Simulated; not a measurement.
The gradient vanishes at this geometry of GaH4.

```xyz
5

Ga    -0.3082     0.0000     0.7579
H      0.8910     0.0000    -0.4527
H      0.6922     1.0505    -0.2040
H     -1.7332     0.0000     0.1030
H      0.6922    -1.0505    -0.2040
```
Charge 0, spin multiplicity 2.

**Question.** A frequency calculation with r2SCAN0/def2-TZVP, unrestricted as run follows. What does it show?

**Answer.** First-order saddle, 1662i cm⁻¹. Vibrational wavenumbers (cm⁻¹): 1662i, 582, 688, 1040, 1269, 1552, 1820, 1895, 1922. The lowest imaginary mode moves mainly H2, H3, H5. Stepping along it and relaxing lowers the energy by 24.2 kcal/mol: it rearranges (lost Ga1–H2 and Ga1–H3; formed H2–H3) into a loose complex of bent GaH2 and H2; an H2 unit (H2–H3 0.75 Å) sits side-on at Ga1, and the point group is then Cs (minimum). At the final point <S²> = 0.75.
